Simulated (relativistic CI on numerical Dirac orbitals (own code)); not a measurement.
Calculated at this level of theory: Dirac-Coulomb-Breit CI, KLI orbitals optimised for each configuration, QED by a radiative potential, unscaled Slater integrals (own radial code, finite nucleus).

The strongest absorption lines from the ground level of an ion, among the configurations computed and to levels below about 294 eV (vacuum wavelength in nm, gf): 4.2680 (34), 4.2681 (27), 4.2696 (21), 4.3410 (0.42), 4.4798 (0.36), 5.2690 (3.2), 5.3178 (2.4), 5.3757 (1.8).

Which ion is it?
A. Hs33+
B. Fl37+
C. Fl39+
D. Fl41+

C. Fl39+ has 75 electrons and the ground level 5s²5p⁶5d⁷ ⁴F9/2; the strongest line goes to 5s²5p⁶5d⁶5f ⁴G°11/2. The pattern of lines fixes the number of electrons, and along that sequence the line energies rise steadily with the charge (about as its square where n changes within one kind of shell, about linearly where n is kept but much faster in heavy ions where fine structure, which grows about as Z⁴, sets the gap, and irregularly where shells cross), which fixes Z. Configurations outside the model, such as inner-shell arrays, can give stronger lines. At this charge energies of transitions that change n are usually good to better than 1 %, and those within a shell (Δn = 0) to a few per cent. Terms inside the open d or f shell come out 10 to 20 % too wide with unscaled integrals.

LS names give the leading component of a level, which can be under half, so a name can repeat, a term be missing and a line seem to break the LS rules.

Cost: the run behind this took 2.9 s (wall time) on one thread (processor not recorded).
